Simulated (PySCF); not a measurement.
Geometries of 2 isomers of C2H11GeNSi, from PySCF, PBE0-D3(BJ)/def2-SVP geometry optimisation, gas phase. One conformer each, no zero-point energy, no frequencies.

Problem. Which isomer lies lower at this level?
A.
```xyz
16
angstrom
C     -2.881   -0.370    0.504
N     -1.582    0.007    0.004
Si    -0.357   -1.119   -0.475
C      1.039   -0.159   -1.280
Ge     1.845    1.209   -0.136
H     -3.215   -1.300    0.015
H     -3.639    0.397    0.272
H     -2.914   -0.551    1.597
H     -1.274    0.921    0.320
H     -0.986   -2.095   -1.422
H      0.234   -1.935    0.644
H      0.675    0.327   -2.200
H      1.837   -0.863   -1.570
H      2.332    0.581    1.184
H      0.801    2.296    0.202
H      3.035    1.887   -0.842
```
B.
```xyz
16
angstrom
C     -2.960   -0.319   -0.075
C     -1.460   -0.061    0.040
Si    -0.408   -1.301   -0.907
N      1.272   -0.907   -0.695
Ge     2.018    0.735   -0.343
H     -3.297   -0.286   -1.124
H     -3.547    0.428    0.481
H     -3.232   -1.310    0.322
H     -1.220    0.952   -0.332
H     -1.140   -0.077    1.096
H     -0.657   -2.693   -0.408
H     -0.844   -1.285   -2.347
H      1.950   -1.615   -0.960
H      1.490    1.274    1.001
H      1.686    1.763   -1.447
H      3.540    0.523   -0.271
```

Solution. B. That is `CC[SiH2][NH][GeH3]`, 9.1 kcal/mol below the other.

```
             SMILES               atoms numbered as above       E (Eh)  relative (kcal/mol)  relative (kJ/mol)  dipole (D)
 CC[SiH2][NH][GeH3]  [CH3:1][CH2:2][SiH2:3][NH:4][GeH3:5]  -2503.11376                  0.0                0.0        0.57
CN[SiH2][CH2][GeH3]  [CH3:1][NH:2][SiH2:3][CH2:4][GeH3:5]  -2503.09926                  9.1               38.1        0.62
```

Cost: of two timed runs behind this (PBE0-D3(BJ)/def2-SVP geometry optimisation; inputs of 16 atoms), the shorter needed 1.7 min of wall time and the longer 1.8 min, on one thread of Arm Neoverse V2. The hosts were shared, so the times are rough.
